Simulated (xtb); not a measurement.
CrFO₂ (SMILES [O]=[Cr](=[O])[F]), doublet, at a GFN2-xTB geometry (such geometries of metal compounds can be far from the true shape) (the multiplicity is a formal guess). Base run: GFN1-xTB (xtb).

xtb was given this input:
```
$ xtb mol.xyz --gfn 1 --chrg 0 --uhf 1 --json

# file mol.xyz
4

Cr     0.02076939    -0.01910847     0.01855706
O      1.47023574    -0.30501994    -0.40978795
O     -0.42309097    -0.65838513     1.34539195
F     -0.98618039     0.90731598    -0.88113348
```

The base run was repeated with changes; each row names its change, and settings that it needs were set with it.

```tsv
change	ΔE vs base (kcal/mol)	SCF cycles	dipole (D)
base	0.000	31	2.99
charge = 2; multiplicity = 2	1155.0	33	-
charge = 1; multiplicity = 3	490.3	28	-
charge = 0; multiplicity = 4	68.7	26	1.96
charge = 0; multiplicity = 6	178.1	24	1.45
charge = -1; multiplicity = 1	-238.2	18	-
charge = 1; multiplicity = 1	458.2	67	-
```

All states are at the same geometry, so the differences are vertical. In GFN-xTB differences between charges lack an empirical shift and aren't ionisation energies, and spin states lack spin polarisation.
